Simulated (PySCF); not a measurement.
Run record: geometry optimisation, trans-Mo(NH3)2(CO)4 (`[NH3]->[Mo](<-[NH3])(<-[C-]#[O+])(<-[C-]#[O+])(<-[C-]#[O+])<-[C-]#[O+]`).

Computed with PBE0-D3(BJ)/def2-SVP geometry optimisation, gas phase, def2 core potentials past Kr (PySCF 2.14.0). Start geometry: GFN2-xTB. A driver script takes a list of jobs; this job's settings line and coordinates (Å) are shown.

Command:
```bash
OMP_NUM_THREADS=1 python probes_run.py task.json out
```

Input:
```
{"job": {"xc": "PBE0", "basis": "def2-SVP", "d3": "d3bj", "grid": 1, "maxiter": 40, "shake": 0.03, "kind": "geom"}, "charge": 0, "multiplicity": 1}
Mo     0.061550    -0.075940     0.008370
N     -0.028790    -0.012820     2.345060
H     -0.516980     0.840500     2.671830
H      1.036370    -0.036170     2.705290
H     -0.539660    -0.823670     2.663130
N     -0.006190     0.014160    -2.366840
H      0.524040     0.814840    -2.705890
H     -0.898840     0.025930    -2.735400
H      0.472530    -0.815630    -2.648010
C      1.942510    -0.019080     0.023180
O      3.066890    -0.030870     0.033590
C     -1.933340     0.015440     0.021300
O     -3.178500     0.049190    -0.031480
C     -0.032580     1.959080     0.021980
O      0.022800     3.061230     0.015470
C     -0.012060    -1.907540     0.027150
O     -0.008280    -3.059260     0.011520
```

Output:
```
step   0  E = -633.65239990  max force = 0.156281
step   1  E = -633.71166375  max force = 0.045577
step   2  E = -633.71497300  max force = 0.014177
step   3  E = -633.71539097  max force = 0.004595
step   4  E = -633.71574913  max force = 0.005558
step   5  E = -633.71580617  max force = 0.001575
step   6  E = -633.71582086  max force = 0.001019
step   7  E = -633.71582251  max force = 0.000474
step   8  E = -633.71582709  max force = 0.000263
optimisation converged
```

Energies in Eh; «max force» is the largest Cartesian gradient component in Eh/bohr.

Problem. How much energy does the optimisation release, in kJ/mol?

Solution. E(step 0) − E(last step) = 0.063427 Eh, which is 166.5 kJ/mol.

Problem. Give the first gradient maximum in eV/Å.

Solution. With 1 Eh/bohr = 51.422 eV/Å, 8.036 eV/Å.

In short: final energy -633.71583 Eh after 8 steps; dipole 0.01 D.

Problem. Where do the atoms end?

Solution. 0.083 Å rms from the input after alignment:
```
atom  x, y, z in Å
Mo1   -0.0018    0.0008    0.0049
N2    -0.0278   -0.0050    2.2955
H3    -0.4852    0.8223    2.6751
H4     0.9073   -0.0314    2.6982
H5    -0.5285   -0.8096    2.6691
N6     0.0244    0.0028   -2.2860
H7     0.5278    0.8054   -2.6604
H8    -0.9098    0.0313   -2.6908
H9     0.4799   -0.8264   -2.6635
C10    2.0185   -0.0111    0.0015
O11    3.1735   -0.0178    0.0017
C12   -2.0219    0.0145   -0.0142
O13   -3.1766    0.0221   -0.0446
C14    0.0104    2.0207    0.0158
O15    0.0168    3.1755    0.0277
C16   -0.0146   -2.0198    0.0106
O17   -0.0209   -3.1748    0.0196
```

Time: 9.5 min; peak memory 0.95 GiB. Hardware: one thread, Intel Xeon at 2.50 GHz (x86_64) (shared host).
Labels such as C1 count atoms from 1, the log's own numbers from 0.
